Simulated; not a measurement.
These are the eigenvalues of the occupied orbitals of an atom or ion with whole-number occupations (hartree). All-electron calculation, Dirac Kohn-Sham, PBEsol, spin-unpolarised, spherical densities, point nucleus. Program: a radial shooting solver on a logarithmic mesh with Libxc functionals.

| orbital | eigenvalue |
|---|---|
| 1s1/2 | -5798.132 |
| 2s1/2 | -1138.632 |
| 2p1/2 | -1101.128 |
| 2p3/2 | -836.2830 |
| 3s1/2 | -299.1919 |
| 3p1/2 | -282.3678 |
| 3p3/2 | -219.4015 |
| 3d3/2 | -194.5385 |
| 3d5/2 | -182.8776 |
| 4s1/2 | -82.53492 |
| 4p1/2 | -74.73909 |
| 4p3/2 | -57.34312 |
| 4d3/2 | -45.53836 |
| 4d5/2 | -42.53870 |
| 4f5/2 | -26.98161 |
| 4f7/2 | -26.12922 |
| 5s1/2 | -20.63437 |
| 5p1/2 | -17.35640 |
| 5p3/2 | -12.68472 |
| 5d3/2 | -8.01684 |
| 5d5/2 | -7.33742 |
| 6s1/2 | -4.25717 |
| 6p1/2 | -3.23643 |
| 6p3/2 | -2.45431 |
| 5f5/2 | -2.11064 |
| 5f7/2 | -1.99989 |

Which element is it, and in what charge state? The configuration may be excited. Open shells, if any, fill j = l - 1/2 first.

Answer. Z = 104, rutherfordium, charge +4: Rf4+ in [Rn] 5f14. The list shows which subshells hold electrons but not how many an open one holds; the 1s level, -5798.1 hartree, gives Z - s = 107.7 by -(Z - s)^2/2, which with screening and relativity narrows Z to a few neighbours, and the depths of the outer levels then fix element, charge and occupations together.

Cost: the run behind this took 0.21 s (wall time) on one thread (processor not recorded).
